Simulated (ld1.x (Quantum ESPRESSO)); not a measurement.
Building the TM potential for Fe (Z = 26) (LDA (PZ), fully relativistic).

* Element: iron (Fe)
* Generator: ld1.x (Quantum ESPRESSO) 7.5
* Type: norm-conserving Troullier–Martins (Kleinman–Bylander form)
* Functional: LDA (PZ)
* Relativity: fully relativistic
* Frozen core: [Ne]
* Valence charge: 16
* Reference configuration: 3s2 3p6 3d6 4s0 4p0 (charge +2)
* Partial waves: 3s (bound): rc 1.10 bohr; 3d (bound): rc 1.20 bohr; 3p (bound): rc 1.10 bohr
* Local potential: the p channel
* Core correction: none

Open shells are filled in proportion to 2j + 1 (rel_dist='average').

Calculated quality:

```
Largest excitation error : +405 meV (all-electron minus pseudo) for 3s2 3p6 3d6 4s2 4p0, out of 7 test configurations
```

A Bessel basis up to 400 Ry misses an occupied level by 3.02 Ry, so cutoffs and ghosts were not judged. The potential misses its own reference levels by up to 1.0 eV, so it is not fit for use.

Generation and tests took about 5.3 s on one core of a shared server CPU.
